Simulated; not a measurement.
All-electron atom: the cadmium ion Cd2+ in [Kr] 4d10 (the NIST ground configuration).

Calculated with a radial shooting solver on a logarithmic mesh with Libxc functionals: scalar-relativistic Kohn-Sham, LB94 model potential, spin-unpolarised, spherical densities, finite nucleus; Fermi nuclear charge, rms radius 4.6087 fm.

Energy parts (hartree):
kinetic: 5839.41512
electron-nucleus: -13515.65467
Hartree: 2236.74488
(The LB94 potential has no energy functional, so no total or exchange-correlation energy is given.)

Orbitals (lengths in bohr, moments of r in powers of bohr; r(90%) holds 90 % of the orbital's charge):
orbital  occ.  eigenvalue (hartree)  r(90%)
1s          2             -980.6539  0.0545
2s          2             -146.9123   0.203
2p          6             -132.1078   0.186
3s          2             -28.39391   0.526
3p          6             -23.51731   0.535
3d         10             -15.85772   0.526
4s          2              -4.87307    1.28
4p          6              -3.44530    1.42
4d         10              -1.41944    1.97
5s          0              -1.06649    3.39
5p          0              -0.78804    4.03
5d          0              -0.44788    5.94
4f          0              -0.29457    7.66

The highest occupied level is 4d at -38.625 eV. The electron density at the nucleus is 1.637e+05 e/bohr^3 (large components only).

The run behind this needed 3.8 s on one thread (processor not recorded).
